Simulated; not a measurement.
Computed with an electronic-structure code on PBE0-D4/def2-TZVP structures; ΔE is electronic, products minus reactants. CCSD(T)/CBS is the MP2 limit (def2-TZVPP, def2-QZVPP) plus CCSD(T) − MP2 in def2-TZVPP, frozen cores. This one scheme is used for every species. Functionals use def2-TZVPP. B3LYP here is the variant with VWN-RPA as its local correlation; programs differ in this. Each species was taken in one conformer, which may not be the lowest.

`C=N[SiH2]Cl` + CH₃NH₂ → `C=N[SiH2]NC` + HCl  (ligand exchange at the Si–Cl bond)

`C=N[SiH2]Cl`:

Cartesian coordinates in Å:
```
C -1.407 0.515 0.320
N -0.703 -0.514 0.164
Si 0.973 -0.601 -0.220
Cl 1.855 1.256 -0.433
H -1.022 1.541 0.226
H -2.471 0.421 0.565
H 1.662 -1.302 0.883
H 1.114 -1.316 -1.505
```

CH₃NH₂:

Z-matrix (Å, degrees):
```
C
N 1 1.453
H 1 1.092 2 109.4
H 1 1.100 2 115.4 3 -121.6
H 1 1.092 2 109.4 3 116.8
H 2 1.012 1 110.6 3 62.6
H 2 1.012 1 110.6 3 -179.3
```

`C=N[SiH2]NC`:

```xyz
13

C    -1.692   -0.657    1.679
N    -1.534    0.196    0.768
Si    0.000    0.993    0.481
N     0.638    0.708   -1.074
C     1.156   -0.574   -1.502
H    -2.663   -1.145    1.826
H    -0.896   -0.971    2.376
H     0.990    0.489    1.482
H    -0.249    2.449    0.611
H     0.310    1.286   -1.832
H     1.599   -1.090   -0.645
H     0.391   -1.235   -1.926
H     1.949   -0.448   -2.245
```

HCl:

Cartesian coordinates in Å:
```
Cl -0.311 0.385 -0.404
H 0.311 -0.385 0.404
```

(1) Is it downhill or uphill in electronic energy at CCSD(T)/CBS, and by how much? (Best estimate.)

(2) What do these levels give: r2SCAN-D4, B3LYP-D4, ωB97X-V, ωB97M-V, PBE, B3LYP, HF/def2-TZVPP, MP2/def2-TZVPP, CCSD/def2-TZVPP, HF/def2-QZVPP, MP2/def2-QZVPP, HF/CBS(def2)? (Best estimate.)

Largest T1 diagnostic among the species: 0.012.

Answers

(1) The program gave: Uphill: ΔE = +49.7 kJ/mol.

(2) Computed: r2SCAN-D4 54.1, B3LYP-D4 49.9, ωB97X-V 51.1, ωB97M-V 50.6, PBE 56.3, B3LYP 54.1, HF/def2-TZVPP 55.7, MP2/def2-TZVPP 47.8, CCSD/def2-TZVPP 46.3, HF/def2-QZVPP 55.2, MP2/def2-QZVPP 49.9, HF/CBS(def2) 55.1 kJ/mol.

The D4 term adds −4.2 kJ/mol with B3LYP and −2.7 kJ/mol with PBE0; it sums over pairs of atoms, weighted by their polarisabilities, and B3LYP, whose exchange is more repulsive, gets the larger term. In def2-TZVPP, CCSD(T) changes the Hartree–Fock value by −9.9 kJ/mol (the triples alone add −0.5 kJ/mol) and MP2 changes it by −7.8 kJ/mol.

Wall-clock times of runs on species here (2 to 13 atoms): CCSD(T)/def2-QZVPP single point, 0.95 s on 2 threads; B3LYP-D4/def2-TZVPP single point (4 runs), 0.25 to 5.5 s each on 2 to 4 threads; B97M-V/def2-TZVPP single point (3 runs), 0.7 to 12 s each on 2 threads; wB97M-V/def2-TZVPP single point (4 runs), 0.8 to 14 s each on 2 to 4 threads; PBE0-D4/def2-TZVP relaxation (4 runs), 0.65 to 37 s each on 2 to 4 threads; CCSD(T)/def2-TZVPP single point (4 runs), 0.25 s to 3.1 min each on 2 to 4 threads. They ran on Arm Neoverse V1 or Arm Neoverse V2 (where recorded). Some hosts were shared with other jobs. The program was a development build.
